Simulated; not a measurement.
Input:

Input:
```yaml
crystal:
  periodic: [false, false, false]
  atoms:
    - {symbol: Ce, position_ang: [0.13363989, -0.03828835, 0.14979796]}
    - {symbol: O, position_ang: [0.72296942, 0.37648830, -1.55943872]}
    - {symbol: O, position_ang: [-1.69185865, -0.09889775, 0.47340352]}
basis:
  gaussian:
    orbitals: def2-SVP
total_charge: -1
magnetization: {spin_polarized: true, initial_magnetization: 1}
correlation: {method: ccsd_t, electrons: outside_noble_gas}
```

### Question
Which total energy does the run end on?

### Answer
-623.75736 Eh (CCSD(T)/def2-SVP). The basis has 106 functions.

The spin state was set by rule; other spins were not relaxed.
